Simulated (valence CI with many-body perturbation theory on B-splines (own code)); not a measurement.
E1 transitions of Rg LXXX

Computed by relativistic CI+MBPT: four valence electrons over a frozen Dirac-Fock core [Ar] 3d10, a basis of 11 s, 11 p, 9 d, 7 f, 5 g, 2 h, 1 i functions for each j, with the one-electron correlation potential Σ1 (screened to all orders), the two-electron term Σ2, the three-electron term Σ3, Breit, model QED; selected single and double excitations, second order for the rest (own B-spline code, finite nucleus).

No measured spectrum was set against this ion. As an estimate, large intervals hold to a few tenths of a per cent, small ones and those within an open d or f shell to about a per cent. The start configuration was taken from a lighter ion of the sequence.

Lines 1 to 50 of 261 in falling wavelength, among levels below 189.39 Ry, chosen from the strongest by gf and those to the six lowest levels. Wavelengths and rates use the calculated energies. Electric multipoles are in the length gauge, E1 and E2 with the static RPA response of the core. Weak lines are less certain than strong ones. Lines between different terms over intervals too small for the method are left out, as are lines whose strength nearly cancels. The highest levels of a list are the least certain.

Levels are named by their leading jj configuration (3d3/2^4 stands for four electrons in 3d with j = 3/2), which in mixed levels can hold well under half, so a name can repeat and another be missing. Letters in brackets count levels of one name in rising energy.

```
λ vac (nm)                           Upper                           Lower   A (s⁻¹)  S (a.u.)
     7.307  (4s 4p1/2 4p3/2 4d3/2) J=3 [a]          (4s^2 4p3/2 4d3/2) J=2  1.39e+10  1.88e-02
     6.793          (4s 4p1/2^2 4d3/2) J=2          (4s^2 4p1/2 4d3/2) J=1  3.28e+10  2.54e-02
     6.772      (4s 4p1/2 4p3/2 4d3/2) J=4          (4s^2 4p3/2 4d3/2) J=3  3.70e+10  5.10e-02
     6.656       (4p1/2^2 4p3/2 4d3/2) J=3  (4s 4p1/2 4p3/2 4d3/2) J=2 [d]  2.37e+10  2.42e-02
     6.503  (4s 4p1/2 4p3/2 4d5/2) J=4 [b]          (4s^2 4p3/2 4d5/2) J=3  1.40e+10  1.71e-02
     6.280  (4s 4p1/2 4p3/2 4d3/2) J=2 [b]          (4s^2 4p3/2 4d3/2) J=2  3.75e+10  2.29e-02
     6.271      (4s 4p1/2 4p3/2 4d5/2) J=5          (4s^2 4p3/2 4d5/2) J=4  4.92e+10  6.59e-02
     6.174          (4s 4p1/2^2 4p3/2) J=2          (4s^2 4p1/2 4p3/2) J=2  4.38e+10  2.54e-02
     6.160          (4s 4p1/2 4p3/2^2) J=3              (4s^2 4p3/2^2) J=2  5.00e+10  4.03e-02
     6.158  (4s 4p1/2 4p3/2 4d5/2) J=4 [c]          (4s^2 4p3/2 4d5/2) J=3  3.77e+10  3.92e-02
     6.149          (4s 4p1/2^2 4f5/2) J=3          (4s^2 4p1/2 4f5/2) J=2  6.34e+10  5.09e-02
     6.130  (4s 4p1/2 4p3/2 4d3/2) J=3 [b]          (4s^2 4p3/2 4d3/2) J=2  2.62e+10  2.08e-02
     6.112          (4s 4p1/2^2 4d5/2) J=3          (4s^2 4p1/2 4d5/2) J=3  4.37e+10  3.45e-02
     6.094  (4s 4p1/2 4p3/2 4d3/2) J=2 [c]          (4s^2 4p3/2 4d3/2) J=1  2.86e+10  1.60e-02
     6.063  (4s 4p1/2 4p3/2 4d3/2) J=1 [c]          (4s^2 4p3/2 4d3/2) J=1  6.01e+10  1.98e-02
     6.052       (4p1/2^2 4p3/2 4d3/2) J=2  (4s 4p1/2 4p3/2 4d3/2) J=3 [b]  3.53e+10  1.93e-02
     6.049  (4s 4p1/2 4p3/2 4d5/2) J=3 [b]          (4s^2 4p3/2 4d5/2) J=2  4.06e+10  3.10e-02
     6.037          (4s 4p1/2^2 4d5/2) J=3          (4s^2 4p1/2 4d5/2) J=2  5.95e+10  4.52e-02
     6.018           (4p1/2^2 4p3/2^2) J=2      (4s 4p1/2 4p3/2^2) J=2 [b]  4.17e+10  2.24e-02
     6.011  (4s 4p1/2 4p3/2 4d3/2) J=3 [c]          (4s^2 4p3/2 4d3/2) J=3  6.48e+10  4.86e-02
     6.011          (4s 4p1/2^2 4f7/2) J=4          (4s^2 4p1/2 4f7/2) J=4  4.93e+10  4.75e-02
     5.987          (4s 4p1/2^2 4f7/2) J=4          (4s^2 4p1/2 4f7/2) J=3  8.66e+10  8.26e-02
     5.972  (4s 4p1/2 4p3/2 4d5/2) J=1 [c]          (4s^2 4p3/2 4d5/2) J=1  5.92e+10  1.87e-02
     5.972          (4s 4p1/2^2 4p3/2) J=2          (4s^2 4p1/2 4p3/2) J=1  4.85e+10  2.55e-02
     5.922       (4p1/2^2 4p3/2 4d3/2) J=0  (4s 4p1/2 4p3/2 4d3/2) J=1 [b]  1.42e+11  1.46e-02
     5.913       (4p1/2^2 4p3/2 4d3/2) J=2  (4s 4p1/2 4p3/2 4d3/2) J=2 [b]  5.12e+10  2.61e-02
     5.907  (4s 4p1/2 4p3/2 4d5/2) J=2 [c]          (4s^2 4p3/2 4d5/2) J=1  6.11e+10  3.11e-02
     5.907          (4s 4p1/2^2 4d3/2) J=1          (4s^2 4p1/2 4d3/2) J=2  9.67e+10  2.95e-02
     5.899       (4p1/2^2 4p3/2 4d3/2) J=1  (4s 4p1/2 4p3/2 4d3/2) J=1 [c]  7.51e+10  2.28e-02
     5.887          (4s 4p1/2^2 4f5/2) J=2          (4s^2 4p1/2 4f5/2) J=3  9.97e+10  5.02e-02
     5.869       (4p1/2^2 4p3/2 4d3/2) J=1  (4s 4p1/2 4p3/2 4d3/2) J=2 [c]  6.08e+10  1.82e-02
     5.867       (4p1/2^2 4p3/2 4d3/2) J=3  (4s 4p1/2 4p3/2 4d3/2) J=3 [c]  7.95e+10  5.55e-02
     5.862  (4s 4p1/2 4p3/2 4d5/2) J=2 [b]          (4s^2 4p3/2 4d5/2) J=2  5.27e+10  2.62e-02
     5.809          (4s 4p1/2^2 4f7/2) J=3          (4s^2 4p1/2 4f7/2) J=4  9.94e+10  6.73e-02
     5.800          (4s 4p1/2^2 4f5/2) J=3          (4s^2 4p1/2 4f5/2) J=3  5.95e+10  4.01e-02
     5.786          (4s 4p1/2^2 4f7/2) J=3          (4s^2 4p1/2 4f7/2) J=3  3.00e+10  2.01e-02
     5.710          (4s 4p1/2^2 4d5/2) J=2          (4s^2 4p1/2 4d5/2) J=3  1.06e+11  4.87e-02
     5.701          (4s 4p1/2^2 4d3/2) J=2          (4s^2 4p1/2 4d3/2) J=2  7.13e+10  3.26e-02
     5.681  (4s 4p1/2 4p3/2 4d5/2) J=3 [d]          (4s^2 4p3/2 4d5/2) J=3  6.19e+10  3.92e-02
     5.637  (4s 4p1/2 4p3/2 4d5/2) J=4 [b]          (4s^2 4p3/2 4d5/2) J=4  3.93e+10  3.13e-02
     5.607  (4s 4p1/2 4p3/2 4d5/2) J=2 [d]          (4s^2 4p3/2 4d5/2) J=3  8.11e+10  3.53e-02
     5.513          (4s 4p1/2^2 4p3/2) J=1          (4s^2 4p1/2 4p3/2) J=2  1.29e+11  3.21e-02
     5.510      (4s 4p1/2 4p3/2^2) J=1 [a]              (4s^2 4p3/2^2) J=2  5.50e+10  1.36e-02
     5.488      (4s 4p1/2 4p3/2^2) J=2 [b]              (4s^2 4p3/2^2) J=2  7.70e+10  3.14e-02
     5.459  (4s 4p1/2 4p3/2 4d5/2) J=3 [c]          (4s^2 4p3/2 4d5/2) J=4  8.13e+10  4.57e-02
     5.376  (4s 4p1/2 4p3/2 4d5/2) J=4 [c]          (4s^2 4p3/2 4d5/2) J=4  3.25e+10  2.24e-02
     5.375           (4p1/2^2 4p3/2^2) J=2          (4s 4p1/2 4p3/2^2) J=3  1.47e+11  5.62e-02
     5.360  (4s 4p1/2 4p3/2 4d3/2) J=2 [d]          (4s^2 4p3/2 4d3/2) J=3  8.95e+10  3.40e-02
     5.359  (4s 4p1/2 4p3/2 4d3/2) J=1 [d]          (4s^2 4p3/2 4d3/2) J=2  6.33e+10  1.44e-02
     5.352          (4s 4p1/2^2 4p3/2) J=1          (4s^2 4p1/2 4p3/2) J=1  3.93e+10  8.93e-03
```

Run time: the run behind this took 3.5 min (wall time) on one thread of Arm Neoverse V1. The host was shared with other jobs.
